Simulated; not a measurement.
Species: the einsteinium ion Es25+. Configuration: [Xe] 4f14 5d6.

All-electron calculation, Dirac Kohn-Sham, PBE, spin-unpolarised, spherical densities, finite nucleus; open shells fill j = l - 1/2 first; Fermi nuclear charge, rms radius 5.85 fm (estimated from 0.836 A^(1/3) + 0.57 fm). Program: a radial shooting solver on a logarithmic mesh with Libxc functionals.

Energy parts (Ry):
part                        energy
total                  -67470.3611
kinetic                 86354.9517
electron-nucleus      -174061.1929
Hartree                 21283.6644
exchange-correlation    -1047.7843

Orbitals (lengths in bohr, moments of r in powers of bohr; r(max) is where P^2 peaks; r(90%) holds 90 % of the orbital's charge):
[
 {"orbital": "1s1/2", "occ.": "2", "eigenvalue (Ry)": "-10233.25", "r(90%)": "0.0228", "<1/r>": "140.5", "r(max)": "0.007067", "small-component weight": "1.51e-01"},
 {"orbital": "2s1/2", "occ.": "2", "eigenvalue (Ry)": "-2004.743", "r(90%)": "0.0801", "<1/r>": "36.18", "r(max)": "0.04325", "small-component weight": "3.62e-02"},
 {"orbital": "2p1/2", "occ.": "2", "eigenvalue (Ry)": "-1942.501", "r(90%)": "0.0689", "<1/r>": "36.24", "r(max)": "0.03013", "small-component weight": "3.65e-02"},
 {"orbital": "2p3/2", "occ.": "4", "eigenvalue (Ry)": "-1534.653", "r(90%)": "0.0838", "<1/r>": "24.82", "r(max)": "0.04002", "small-component weight": "2.98e-02"},
 {"orbital": "3s1/2", "occ.": "2", "eigenvalue (Ry)": "-552.3666", "r(90%)": "0.195", "<1/r>": "13.05", "r(max)": "0.1226", "small-component weight": "1.26e-02"},
 {"orbital": "3p1/2", "occ.": "2", "eigenvalue (Ry)": "-523.3141", "r(90%)": "0.187", "<1/r>": "12.98", "r(max)": "0.1129", "small-component weight": "1.26e-02"},
 {"orbital": "3p3/2", "occ.": "4", "eigenvalue (Ry)": "-427.4317", "r(90%)": "0.214", "<1/r>": "9.948", "r(max)": "0.1323", "small-component weight": "1.06e-02"},
 {"orbital": "3d3/2", "occ.": "4", "eigenvalue (Ry)": "-381.5985", "r(90%)": "0.191", "<1/r>": "9.851", "r(max)": "0.1011", "small-component weight": "1.05e-02"},
 {"orbital": "3d5/2", "occ.": "6", "eigenvalue (Ry)": "-363.0233", "r(90%)": "0.198", "<1/r>": "9.290", "r(max)": "0.1061", "small-component weight": "1.00e-02"},
 {"orbital": "4s1/2", "occ.": "2", "eigenvalue (Ry)": "-179.9191", "r(90%)": "0.405", "<1/r>": "5.621", "r(max)": "0.2714", "small-component weight": "4.73e-03"},
 {"orbital": "4p1/2", "occ.": "2", "eigenvalue (Ry)": "-166.3935", "r(90%)": "0.406", "<1/r>": "5.519", "r(max)": "0.2665", "small-component weight": "4.64e-03"},
 {"orbital": "4p3/2", "occ.": "4", "eigenvalue (Ry)": "-140.2483", "r(90%)": "0.458", "<1/r>": "4.482", "r(max)": "0.3030", "small-component weight": "3.89e-03"},
 {"orbital": "4d3/2", "occ.": "4", "eigenvalue (Ry)": "-118.8407", "r(90%)": "0.459", "<1/r>": "4.313", "r(max)": "0.2894", "small-component weight": "3.68e-03"},
 {"orbital": "4d5/2", "occ.": "6", "eigenvalue (Ry)": "-114.1426", "r(90%)": "0.474", "<1/r>": "4.116", "r(max)": "0.2995", "small-component weight": "3.50e-03"},
 {"orbital": "4f5/2", "occ.": "6", "eigenvalue (Ry)": "-86.01956", "r(90%)": "0.465", "<1/r>": "3.886", "r(max)": "0.2496", "small-component weight": "3.17e-03"},
 {"orbital": "4f7/2", "occ.": "8", "eigenvalue (Ry)": "-84.70598", "r(90%)": "0.472", "<1/r>": "3.812", "r(max)": "0.2539", "small-component weight": "3.10e-03"},
 {"orbital": "5s1/2", "occ.": "2", "eigenvalue (Ry)": "-74.07934", "r(90%)": "0.783", "<1/r>": "2.642", "r(max)": "0.5456", "small-component weight": "1.76e-03"},
 {"orbital": "5p1/2", "occ.": "2", "eigenvalue (Ry)": "-68.32217", "r(90%)": "0.805", "<1/r>": "2.550", "r(max)": "0.5547", "small-component weight": "1.68e-03"},
 {"orbital": "5p3/2", "occ.": "4", "eigenvalue (Ry)": "-60.77809", "r(90%)": "0.891", "<1/r>": "2.183", "r(max)": "0.6199", "small-component weight": "1.44e-03"},
 {"orbital": "5d3/2", "occ.": "4", "eigenvalue (Ry)": "-51.95575", "r(90%)": "0.946", "<1/r>": "2.030", "r(max)": "0.6440", "small-component weight": "1.29e-03"},
 {"orbital": "5d5/2", "occ.": "2", "eigenvalue (Ry)": "-50.66450", "r(90%)": "0.969", "<1/r>": "1.964", "r(max)": "0.6620", "small-component weight": "1.24e-03"}
]

The highest occupied level is 5d5/2 at -689.33 eV. The density falls to 0.001 e/bohr^3 at r = 1.58 bohr. Summed over all electrons, <r^2> = 10.15 bohr^2, which gives a Langevin (diamagnetic) susceptibility term of -8.04 x 10^-6 cm^3/mol.

Timing: the calculation behind this took 0.13 s of wall time on one thread (processor not recorded).
